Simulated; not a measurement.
# A geometry optimisation of CH6AlMgSi with r2SCAN-D4/def2-SVP

The starting geometry of this gas-phase doublet was optimised with GFN2-xTB.

```tsv
atom	x (Å)	y (Å)	z (Å)
C	-0.0966	1.9802	-0.7074
Al	0.9144	0.9616	0.6660
Mg	-2.1649	0.2555	0.6896
Si	-0.5426	0.1520	-1.2379
H	-0.9896	2.5245	-0.3470
H	0.3865	2.5828	-1.4803
H	-0.8066	0.2044	-2.7349
H	-3.3812	1.0309	1.5518
H	0.0949	0.4873	1.9891
H	2.4443	1.0093	0.9798
```

**Question.** Predict what it relaxes into with r2SCAN-D4/def2-SVP.

**Answer.** A new bond forms, giving a structure with H9 bridging Al2 and Mg3, given below by its coordinates. Contacts that close: Mg3–H9 (2.62 → 2.09 Å).

The energy falls by 0.91 eV over 14 steps:

| step | E − E(last) (eV) |
| --- | --- |
| 1 | 0.913 |
| 2 | 0.606 |
| 4 | 0.333 |
| 5 | 0.261 |
| 7 | 0.092 |
| 8 | 0.042 |
| 10 | 0.004 |
| 11 | 0.001 |
| 13 | 0.000 |
| 14 | 0.000 |

Final geometry (Å):

```tsv
atom	x (Å)	y (Å)	z (Å)
C	0.1245	2.2147	-0.9934
Al	0.6669	1.1943	0.6174
Mg	-2.1043	0.1808	1.0293
Si	-1.0631	0.7850	-1.3105
H	-0.3744	3.1494	-0.6865
H	0.8919	2.4137	-1.7559
H	-0.5191	-0.0628	-2.4266
H	-3.2736	-0.3556	2.1420
H	-0.4848	1.2629	1.7956
H	1.9945	0.4060	0.9574
```

Frequencies at the end are all real (lowest 130 cm⁻¹). Open shells are spin-unrestricted. Run with an electronic-structure code, 3.5 min on 2 threads of Intel(R) Xeon(R) Processor @ 2.50GHz (Skylake/Cascade Lake), with other jobs on the host.
